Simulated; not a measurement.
Someone meant to run B3LYP/aug-cc-pVDZ run with an electronic-structure code on H3O, charge +1, singlet, at a GFN2-xTB geometry.

Here is a job for the program.
Input:
```yaml
crystal:
  periodic: [false, false, false]
  atoms:
    - {symbol: O, position: [-0.00167239, -0.00130373, 0.07756824]}
    - {symbol: H, position_ang: [-0.56475946, -0.74616725, -0.23172079]}
    - {symbol: H, position_ang: [-0.36026076, 0.87153693, -0.20012221]}
    - {symbol: H, position_ang: [0.93839937, -0.11493987, -0.18870292]}
basis:
  gaussian:
    orbitals: aug-cc-pVDZ
hamiltonian:
  xc: b3lyp
total_charge: 1
```

It wrote (shortened):

```
Error: invalid value for `crystal.atoms`: an atom of a molecule in open space has symbol and position_ang alone
```

Task: What went wrong, and how is it mended?

Result: position was typed without its unit. The program stops before any SCF cycle: `Error: invalid value for 'crystal.atoms': an atom of a molecule in open space has symbol and position_ang alone`. Mend: position_ang.
```diff
   atoms:
-    - {symbol: O, position: [-0.00167239, -0.00130373, 0.07756824]}
+    - {symbol: O, position_ang: [-0.00167239, -0.00130373, 0.07756824]}
```
The mended run converges to -76.71472 Eh.
